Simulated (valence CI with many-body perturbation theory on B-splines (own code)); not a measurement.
Rf XCI: electric-dipole lines

Computed by configuration interaction combined with many-body perturbation theory (CI+MBPT): four valence electrons over a frozen Dirac-Fock core [Ne], radial functions for each j: 11 s, 11 p, 9 d, 7 f, 5 g, 2 h, 1 i, with the one-electron correlation potential Σ1 (screened to all orders), the two-electron term Σ2, the three-electron term Σ3, Breit, model QED; selected single and double excitations, second order for the rest (own B-spline code, finite nucleus).

No measured spectrum was set against this ion. As an estimate, large intervals hold to a few tenths of a per cent, small ones and those within an open d or f shell to about a per cent.

Lines 101 to 150 of 275 in falling wavelength, among levels below 382.34 Ry, chosen from the strongest by gf and those to the six lowest levels. Wavelengths and rates use the calculated energies. Electric multipoles are in the length gauge, E1 and E2 with the static RPA response of the core. Weak lines are less certain than strong ones. Lines between different terms over intervals too small for the method are left out, as are lines whose strength nearly cancels. The highest levels of a list are the least certain.

Levels are named by their leading jj configuration (3d3/2^4 stands for four electrons in 3d with j = 3/2), which in mixed levels can hold well under half, so a name can repeat and another be missing. Letters in brackets count levels of one name in rising energy.

```csv
λ vac (Å),Upper,Lower,A (s⁻¹),S (a.u.) with core polarisation,S without
16.17,(3s 3p1/2 3p3/2 3d5/2) J=2 [c],(3s 3p1/2 3p3/2^2) J=2 [b],6.58e+11,6.86e-03,6.92e-03
16.16,(3s 3p1/2 3p3/2 3d5/2) J=1 [b],(3s 3p1/2 3p3/2^2) J=0,1.18e+12,7.38e-03,7.44e-03
16.11,(3s 3p1/2 3p3/2 3d5/2) J=3 [d],(3s 3p1/2 3p3/2^2) J=2 [b],2.06e+12,2.98e-02,3.01e-02
16.10,(3s^2 3p3/2 3d5/2) J=3,(3s^2 3p3/2^2) J=2,3.52e+12,5.08e-02,5.12e-02
16.03,(3s 3p1/2 3p3/2 3d5/2) J=4 [c],(3s 3p1/2 3p3/2^2) J=3,1.76e+12,3.21e-02,3.24e-02
16.01,(3s^2 3d3/2 3d5/2) J=4,(3s^2 3p3/2 3d3/2) J=3,1.93e+12,3.52e-02,3.55e-02
15.88,(3s 3p1/2 3p3/2 3d5/2) J=3 [b],(3s 3p1/2 3p3/2^2) J=2 [a],2.60e+11,3.60e-03,3.63e-03
15.81,(3s 3p1/2^2 3d5/2) J=2,(3s 3p1/2^2 3p3/2) J=2,2.61e+11,2.55e-03,2.57e-03
15.78,(3s 3p1/2 3p3/2 3d5/2) J=1 [a],(3s 3p1/2 3p3/2^2) J=2 [a],2.53e+11,1.47e-03,1.49e-03
15.73,(3s^2 3p3/2 3d5/2) J=1,(3s^2 3p3/2^2) J=2,2.55e+11,1.47e-03,1.48e-03
15.53,(3s 3p1/2 3p3/2 3d5/2) J=3 [d],(3s 3p1/2 3p3/2^2) J=3,1.52e+11,1.96e-03,1.98e-03
15.47,(3s 3p1/2 3p3/2 3d5/2) J=3 [c],(3s 3p1/2 3p3/2^2) J=2 [a],3.15e+11,4.03e-03,4.06e-03
7.496,(3s^2 3p3/2^2) J=2,(3s^2 3p1/2 3d3/2) J=2,7.67e+09,7.97e-06,8.06e-06
7.473,(3s^2 3p3/2^2) J=2,(3s 3p1/2^2 3p3/2) J=1,6.53e+10,6.73e-05,6.79e-05
7.335,(3s^2 3p3/2^2) J=0,(3s 3p1/2^2 3p3/2) J=1,5.91e+10,1.15e-05,1.16e-05
7.331,(3s^2 3p3/2^2) J=2,(3s 3p1/2^2 3p3/2) J=2,2.18e+10,2.12e-05,2.14e-05
5.552,(3s 3p1/2 3p3/2 3d3/2) J=2 [a],(3s^2 3p1/2 3d3/2) J=2,1.16e+12,4.88e-04,4.93e-04
5.543,(3s 3p1/2 3p3/2^2) J=2 [a],(3s^2 3p1/2 3p3/2) J=2,1.93e+11,8.09e-05,8.20e-05
5.540,(3s 3p1/2 3p3/2 3d3/2) J=2 [a],(3s 3p1/2^2 3p3/2) J=1,9.27e+11,3.89e-04,3.93e-04
5.534,(3s 3p1/2 3p3/2 3d5/2) J=2 [a],(3s^2 3p1/2 3d5/2) J=2,6.64e+12,2.78e-03,2.81e-03
5.527,(3s 3p1/2 3p3/2 3d3/2) J=1 [a],(3s^2 3p1/2 3d3/2) J=2,6.55e+11,1.64e-04,1.65e-04
5.522,(3s 3p1/2 3p3/2 3d3/2) J=0,(3s 3p1/2^2 3p3/2) J=1,4.05e+11,3.37e-05,3.40e-05
5.514,(3s 3p1/2 3p3/2 3d3/2) J=1 [a],(3s 3p1/2^2 3p3/2) J=1,8.01e+08,1.99e-07,2.01e-07
5.512,(3s 3p1/2 3p3/2^2) J=2 [a],(3s^2 3p1/2 3p3/2) J=1,1.23e+13,5.06e-03,5.12e-03
5.506,(3s 3p1/2 3p3/2 3d3/2) J=2 [d],(3s^2 3p1/2 3d3/2) J=1,6.70e+12,2.76e-03,2.79e-03
5.504,(3s 3p1/2 3p3/2 3d3/2) J=3 [a],(3s^2 3p1/2 3d3/2) J=2,7.61e+11,4.39e-04,4.43e-04
5.483,(3s 3p1/2 3d3/2^2) J=2 [a],(3s 3p1/2^2 3d3/2) J=2,1.99e+12,8.11e-04,8.19e-04
5.471,(3s 3p1/2 3p3/2 3d5/2) J=3 [b],(3s^2 3p1/2 3d5/2) J=3,6.25e+12,3.54e-03,3.57e-03
5.467,(3s 3p1/2 3p3/2^2) J=3,(3s^2 3p1/2 3p3/2) J=2,8.45e+12,4.77e-03,4.82e-03
5.461,(3s 3p1/2 3p3/2 3d3/2) J=2 [a],(3s 3p1/2^2 3p3/2) J=2,5.23e+10,2.10e-05,2.10e-05
5.454,(3s 3p1/2 3p3/2 3d5/2) J=4 [b],(3s^2 3p1/2 3d5/2) J=3,4.23e+12,3.05e-03,3.08e-03
5.439,(3s 3p1/2 3p3/2 3d5/2) J=2 [b],(3s^2 3p1/2 3d5/2) J=3,8.22e+12,3.26e-03,3.30e-03
5.437,(3s 3p1/2 3p3/2 3d3/2) J=1 [a],(3s 3p1/2^2 3p3/2) J=2,1.03e+12,2.44e-04,2.47e-04
5.432,(3s 3p1/2 3p3/2 3d3/2) J=2 [b],(3s^2 3p1/2 3d3/2) J=2,1.02e+12,4.03e-04,4.07e-04
5.431,(3s 3p1/2 3p3/2 3d3/2) J=2 [e],(3s^2 3p1/2 3d3/2) J=1,2.52e+13,9.95e-03,1.01e-02
5.421,(3s 3p1/2 3p3/2 3d5/2) J=3 [c],(3s^2 3p1/2 3d5/2) J=3,2.74e+12,1.51e-03,1.53e-03
5.421,(3s 3p1/2 3p3/2 3d3/2) J=2 [b],(3s 3p1/2^2 3p3/2) J=1,1.47e+13,5.76e-03,5.82e-03
5.415,(3s 3p1/2 3p3/2 3d3/2) J=3 [a],(3s 3p1/2^2 3p3/2) J=2,1.17e+12,6.44e-04,6.52e-04
5.414,(3s 3p1/2 3p3/2 3d5/2) J=4 [c],(3s^2 3p1/2 3d5/2) J=3,1.86e+13,1.31e-02,1.33e-02
5.413,(3s 3p1/2 3p3/2 3d3/2) J=1 [d],(3s^2 3p1/2 3d3/2) J=1,8.95e+12,2.10e-03,2.12e-03
5.412,(3s 3p1/2 3p3/2^2) J=0,(3s^2 3p1/2 3p3/2) J=1,1.17e+13,9.15e-04,9.24e-04
5.411,(3s 3p1/2 3p3/2 3d5/2) J=3 [c],(3s^2 3p1/2 3d5/2) J=2,3.09e+13,1.69e-02,1.71e-02
5.400,(3s^2 3d3/2^2) J=0 [a],(3s^2 3p1/2 3d3/2) J=1,2.03e+13,1.58e-03,1.59e-03
5.398,(3s 3p1/2 3p3/2^2) J=2 [b],(3s^2 3p1/2 3p3/2) J=2,2.10e+13,8.15e-03,8.23e-03
5.396,(3s 3p1/2 3p3/2 3d3/2) J=2 [c],(3s^2 3p1/2 3d3/2) J=2,1.67e+13,6.49e-03,6.55e-03
5.394,(3s 3p1/2 3p3/2 3d5/2) J=1 [b],(3s^2 3p1/2 3d5/2) J=2,1.40e+13,3.26e-03,3.29e-03
5.388,(3s 3p1/2^2 3p3/2) J=1,(3s^2 3p1/2^2) J=0,9.09e+12,2.10e-03,2.12e-03
5.385,(3s 3p1/2 3p3/2^2) J=1 [a],(3s^2 3p1/2 3p3/2) J=2,7.07e+10,1.63e-05,1.66e-05
5.384,(3s 3p1/2 3p3/2 3d3/2) J=2 [c],(3s 3p1/2^2 3p3/2) J=1,4.05e+12,1.56e-03,1.58e-03
5.374,(3p1/2^2 3p3/2 3d3/2) J=1,(3s 3p1/2^2 3d3/2) J=2,7.41e+12,1.70e-03,1.72e-03
```

Timing: the run behind this took 3 min (wall time) on one thread of Arm Neoverse V2. The host was shared with other jobs.
